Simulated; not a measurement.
Molecule: trifluoro(trifluoromethyl)silane, CF6Si, charge 0, multiplicity 1. SMILES: FC(F)(F)[Si](F)(F)F

Atoms: F1, C2, F3, F4, Si5, F6, F7, F8. Bonds: F1-C2, C2-F3, C2-F4, C2-Si5, Si5-F6, Si5-F7, Si5-F8.

Optimised bond lengths (Å) and angles (degrees) at several levels: HF/def2-TZVP with the program; SVWN5/def2-TZVP with the program; PBE/def2-TZVP with the program; r2SCAN/def2-TZVP with the program; B3LYP-D3(BJ)/def2-TZVP with the program; PBE0/def2-TZVP with the program; wB97X-V/def2-TZVP with the program.

```csv
coordinate,HF/def2-TZVP,SVWN5/def2-TZVP,PBE/def2-TZVP,r2SCAN/def2-TZVP,B3LYP-D3(BJ)/def2-TZVP,PBE0/def2-TZVP,wB97X-V/def2-TZVP
F1-C2,1.320,1.339,1.360,1.349,1.349,1.340,1.346
C2-F3,1.320,1.339,1.360,1.349,1.349,1.340,1.346
C2-Si5,1.912,1.900,1.925,1.907,1.914,1.913,1.911
Si5-F6,1.543,1.566,1.585,1.567,1.570,1.566,1.569
F1-C2-F3,107.4,107.7,107.6,107.4,107.5,107.6,107.5
F1-C2-Si5,111.5,111.2,111.3,111.5,111.3,111.3,111.3
```
